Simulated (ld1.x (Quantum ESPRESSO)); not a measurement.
**lawrencium (Lr) PAW: all-electron and pseudo phase curves**

Lr (Z = 103), PAW, made with ld1.x (Quantum ESPRESSO) 7.5 (LDA (PZ), scalar-relativistic). Core [Xe] 4f14 5d10, reference 5f14 6s2 6p6 6d0 7s2 7p1. Waves: 6s (bound): rcut 1.50, rcutus 1.65 bohr; 7s (bound): rcut 1.50, rcutus 1.65 bohr; 6p (bound): rcut 2.10, rcutus 2.55 bohr; 7p (bound): rcut 2.10, rcutus 2.55 bohr; 6d (bound, empty): rcut 3.35, rcutus 3.85 bohr; 6d channel at 2.35 Ry: rcut 3.35, rcutus 3.85 bohr; 5f (bound): rcut 1.00, rcutus 1.15 bohr; 5f channel at 1.15 Ry: rcut 1.00, rcutus 1.15 bohr. Local part: all-electron potential smoothed inside 1.75 bohr (lloc = -1). Core correction: a·sin(br)/r model core, default radius (ld1.x builds one for every PAW set, though the input has nlcc=.false.). Augmentation charge: PSQ, inside the norm-conserving radii.

The phase is arctan(r·u′/u) with u = r·R(r), unwrapped; energies in Ry, scanned from -7 to 5 Ry. A pole is an energy at which the radial function vanishes at the test radius. The pseudo phase is shifted by a multiple of π to meet the all-electron one at the reference energy, and phase errors are pseudo minus all-electron; the curves can meet again beyond the range given. Levels narrower than the energy grid can be missing from the lists of poles.

```json
{"channel": "s", "radius (bohr)": "4.20", "reference energy (Ry)": "-0.50", "poles, all-electron": "-0.14, 3.00", "poles, pseudo": "-0.14, 2.95", "unbroken range about the reference energy with phases within 0.05 rad": "below 4.2", "phase error 1 Ry above the reference energy (rad)": "-0.001"}
{"channel": "p", "radius (bohr)": "4.20", "reference energy (Ry)": "-0.15", "poles, all-electron": "-2.38, 0.79, 4.36", "poles, pseudo": "-2.38, 0.78, 3.78", "unbroken range about the reference energy with phases within 0.05 rad": "below 1.7", "phase error 1 Ry above the reference energy (rad)": "-0.006"}
{"channel": "d", "radius (bohr)": "4.20", "reference energy (Ry)": "-0.24", "poles, all-electron": "-0.07, 2.30", "poles, pseudo": "-0.07, 2.30", "unbroken range about the reference energy with phases within 0.05 rad": "below 0.7", "phase error 1 Ry above the reference energy (rad)": "-0.060"}
{"channel": "f", "radius (bohr)": "4.20", "reference energy (Ry)": "-1.06", "poles, all-electron": "1.62, 4.57", "poles, pseudo": "1.62, 4.57", "unbroken range about the reference energy with phases within 0.05 rad": "the whole range", "phase error 1 Ry above the reference energy (rad)": "+0.000"}
```

The ghost test of this file was not conclusive. Its overlap operator is not positive definite in a basis up to 400 Ry (lowest eigenvalue p -0.20), so the file is unfit for use: the generalised eigenproblem breaks down once the basis is large enough, and its test numbers describe a broken file.

Phases in the s channel:

| E (Ry) | all-electron | pseudo |
| --- | --- | --- |
| -7.00 | 1.477 | 1.477 |
| -6.74 | 1.475 | 1.475 |
| -6.48 | 1.473 | 1.473 |
| -6.22 | 1.471 | 1.471 |
| -5.96 | 1.469 | 1.469 |
| -5.70 | 1.466 | 1.466 |
| -5.44 | 1.458 | 1.458 |
| -5.18 | 1.461 | 1.461 |
| -4.92 | 1.457 | 1.457 |
| -4.66 | 1.454 | 1.454 |
| -4.40 | 1.450 | 1.450 |
| -4.14 | 1.446 | 1.446 |
| -3.88 | 1.441 | 1.441 |
| -3.62 | 1.435 | 1.435 |
| -3.36 | 1.429 | 1.429 |
| -3.10 | 1.422 | 1.422 |
| -2.84 | 1.413 | 1.413 |
| -2.58 | 1.403 | 1.403 |
| -2.32 | 1.391 | 1.391 |
| -2.06 | 1.375 | 1.375 |
| -1.80 | 1.353 | 1.353 |
| -1.54 | 1.323 | 1.323 |
| -1.28 | 1.272 | 1.272 |
| -1.02 | 1.165 | 1.165 |
| -0.76 | 0.772 | 0.772 |
| -0.50 | -1.051 | -1.051 |
| -0.24 | -1.511 | -1.511 |
| 0.02 | -1.643 | -1.643 |
| 0.28 | -1.729 | -1.729 |
| 0.54 | -1.823 | -1.824 |
| 0.80 | -1.978 | -1.981 |
| 1.06 | -2.389 | -2.401 |
| 1.32 | -3.598 | -3.627 |
| 1.58 | -4.275 | -4.286 |
| 1.84 | -4.481 | -4.487 |
| 2.10 | -4.575 | -4.580 |
| 2.36 | -4.631 | -4.635 |
| 2.62 | -4.669 | -4.674 |
| 2.88 | -4.700 | -4.705 |
| 3.14 | -4.726 | -4.732 |
| 3.40 | -4.750 | -4.759 |
| 3.66 | -4.775 | -4.789 |
| 3.92 | -4.804 | -4.826 |
| 4.18 | -4.841 | -4.883 |
| 4.44 | -4.894 | -4.998 |
| 4.70 | -4.990 | -5.410 |
| 4.96 | -5.225 | -7.137 |

The calculation behind this needed 1.5 s on one thread (processor not recorded).
